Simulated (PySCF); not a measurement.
Molecule: SMILES c1ccc2n[se]nc2c1, C₆H₄N₂Se.

Bonds (- single, = double, # triple, : aromatic): C1:C2, C2:C3, C3:C4, C4:N5, N5:Se6, Se6:N7, N7:C8, C8:C9, C9:C1, C8:C4. C1 carries H10; C2 carries H11; C3 carries H12; C9 carries H13.

Frames of a GFN2-xTB Langevin trajectory at 400 K; GIAO PBE0/pcSseg-1 shieldings in PySCF 2.14, gas phase, non-relativistic; equivalent atoms averaged within each frame.

Referencing at the same level of theory: $^{13}$C (σ = 186.93 ppm) and $^{1}$H (σ = 31.72 ppm) vs TMS; NH3 for $^{15}$N (σ = 267.73 ppm); $^{77}$Se (σ = 1758.31 ppm) against Me2Se. The references are static minima.

Task: How do the shifts (ppm) fluctuate along the trajectory?

Result: 
```tsv
time (fs)	C4/C8	C1/C2	C3/C9	N5/N7	Se6	H12/H13	H10/H11
optimised geometry	161.4	134.9	128.7	432.8	1363	8.43	7.94
250	159.2	138.6	134.6	412.2	1183	8.73	7.80
425	160.4	134.6	127.8	421.0	1296	8.57	7.66
625	162.2	134.1	131.1	466.0	1542	8.96	8.23
800	166.1	131.5	134.9	467.1	1350	8.67	7.80
1000	166.1	131.7	137.1	483.9	1545	9.46	7.47
mean of frames	162.8	134.1	133.1	450.1	1383	8.88	7.79
standard deviation	3.2	2.9	3.6	31.5	158	0.35	0.28
```

5 frames give an uncertainty of the mean of about the standard deviation over 2.2 at best, since frames this close in time may not be independent; classical motion lacks zero-point vibration, and the reference would need the same averaging.

Time and hardware: 6 timed runs behind this (PBE0/pcSseg-1 NMR shielding; inputs of 13 atoms) took 29 to 37 s of wall time each (median 36 s), on one thread of Arm Neoverse V1 (where recorded). Some hosts were shared with other jobs.
